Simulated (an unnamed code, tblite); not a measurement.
Removing and adding an electron: cis-Ni(SCN)2(PH3)2 (C₂H₆N₂NiP₂S₂). The state is a singlet with charge 0. Geometry: PBE-D4/def2-SVP. The unnamed code, gas phase; energy differences of separate SCF runs; the oxidised species was run as a doublet alone; the reduced species was run as a doublet alone.

```xyz
15

Ni   -0.1519    0.1682   -0.3385
S    -2.1544    0.0121   -1.3955
C    -2.6194    1.1381   -0.2270
N    -2.9452    1.9052    0.6150
S     0.6848    1.6095   -1.8795
C     1.3962    0.2067   -2.4924
N     1.9157   -0.7776   -2.8980
P     1.6415    0.6224    0.7512
H     1.9641   -0.0514    1.9806
H     1.8006    1.9690    1.2008
H     2.8743    0.4377    0.0546
P    -0.9078   -1.4293    0.8807
H    -2.1736   -1.2113    1.5045
H    -0.1705   -1.9226    2.0133
H    -1.1544   -2.6769    0.2301
```

The xTB rows come from tblite. HOMO above LUMO, or a gap near zero within one spin, warns that the state may not be the lowest or that an electron is smeared out.

**Question.** Estimate orbital energies and vertical ionisation energies and electron affinities at: GFN1-xTB; GFN2-xTB; PBE-D4/def2-TZVP; PBE-D4/def2-TZVPD; r2SCAN-D4/def2-TZVP; r2SCAN-D4/def2-TZVPD; PBE0-D4/def2-TZVP; PBE0-D4/def2-TZVPD.

**Answer.** 
```
               level  −HOMO (eV)  vertical IE (eV)  −LUMO (eV)  vertical EA (eV)  HOMO–LUMO gap (eV)  IE − EA (eV)                                     remarks
            GFN1-xTB       10.92             13.50        9.29              6.68                1.63          6.82                                           –
            GFN2-xTB       10.46             12.78        9.47              7.23                0.99          5.55                                           –
    PBE-D4/def2-TZVP        5.79              8.16        4.18                 –                1.61             –  gap within one spin near zero (+1 doublet)
   PBE-D4/def2-TZVPD        5.84                 –        4.22              2.11                1.61             –                HOMO above zero (-1 doublet)
 r2SCAN-D4/def2-TZVP        6.00              8.26        4.13                 –                1.87             –                                           –
r2SCAN-D4/def2-TZVPD        6.02                 –        4.15              2.14                1.88             –                                           –
   PBE0-D4/def2-TZVP        6.82              8.42        3.17                 –                3.65             –                                           –
  PBE0-D4/def2-TZVPD        6.85                 –        3.21              2.30                3.64             –                                           –
```

   A HOMO above zero means that the electron is unbound at that level or that self-interaction error raises the level; the energy of removing that electron tells which. Raw xTB energy differences between charge states are shifted by several eV; the methods need an empirical correction for them.

Wall times with 15 atoms in the input: PBE-D4/def2-TZVPD single point in the unnamed code (2 runs), 17 to 25 s each on 4 threads; PBE-D4/def2-TZVP single point in the unnamed code (2 runs), 9.5 to 60 s each on 4 threads; r2SCAN-D4/def2-TZVPD single point in the unnamed code (2 runs), 27 to 53 s each on 4 threads; PBE0-D4/def2-TZVPD single point in the unnamed code (2 runs), 40 to 81 s each on 4 threads; r2SCAN-D4/def2-TZVP single point in the unnamed code (2 runs), 21 s to 1.7 min each on 4 threads; PBE0-D4/def2-TZVP single point in the unnamed code (2 runs), 36 s to 5.4 min each on 4 threads. They ran on Intel Xeon Platinum 8259CL. Each time covers all that its run computed. The hosts were shared, and the unnamed code was a development build.
